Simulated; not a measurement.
Reactions of ClFGaHO (`[OH][Ga]([F])[Cl]`).

Isolated molecules relaxed with PBE0-D4/def2-TZVP; ΔE leaves out vibrations. CCSD(T)/CBS is the MP2 limit (def2-TZVPP, def2-QZVPP) plus CCSD(T) − MP2 in def2-TZVPP, frozen cores. This one scheme is used for every species. Open shells (•) are unrestricted, without spin–orbit coupling. For Br, Ga, Mg outer-core shells are correlated without core-valence functions, which leaves a few kJ/mol of doubt a bond. Scalar relativity is left out up to krypton. One conformer a species, not always the lowest.

(1) Order these by ΔE at CCSD(T)/CBS, lowest first. (Estimate.)
A. `[OH][Ga]([F])[Cl]` + `[SiH3]`• → `[O][Ga]([F])[Cl]`• + SiH₄
B. `[OH][Ga]([F])[Cl]` + HCl → `[F][Ga]([Cl])[Cl]` + H₂O
C. `[OH][Ga]([F])[Cl]` + `C[SiH3]` → `[OH][Ga]([F])[CH2][SiH3]` + HCl
D. `[OH][Ga]([F])[Cl]` + `[CH3]`• → `[O][Ga]([F])[Cl]`• + CH₄
E. `[OH][Ga]([F])[Cl]` + `[Cl][Mg][Br]` → `[F][Ga]([Cl])[Cl]` + `[OH][Mg][Br]`
F. `[OH][Ga]([F])[Cl]` + `CO[SiH2]OC(C)=O` → `C[O][Ga]([OH])[Cl]` + `CC(=O)O[SiH2]F`
G. `[OH][Ga]([F])[Cl]` + `OB(F)Br` → `[OH][Ga]([Cl])[Br]` + `OB(F)F`
H. `[OH][Ga]([F])[Cl]` + `O=COC[SiH3]` → `[OH][GaH][Cl]` + `O=COC(F)[SiH3]`

Largest T1 diagnostic: 0.015, for `O=COC[SiH3]`.

Results:

(1) G (-117.0 kJ/mol), B (-54.7 kJ/mol), F (-18.6 kJ/mol), E (+24.2 kJ/mol), D (+66.2 kJ/mol), C (+94.2 kJ/mol), A (+131.5 kJ/mol), H (+142.5 kJ/mol).

Wall times of runs on species here (2 to 15 atoms): PBE0-D4/def2-TZVPP single point (22 runs), 0.2 to 13 s each on 2 to 4 threads, plus one NVIDIA H100 GPU for one of the runs; PBE0-D4/def2-TZVP vibrational analysis (17 runs), 0.8 s to 4.9 min each on 2 to 4 threads. They ran on various AMD EPYC, Arm Neoverse and Intel Xeon processors (where recorded). Some hosts and some GPUs were shared with other jobs. The program was a development build.
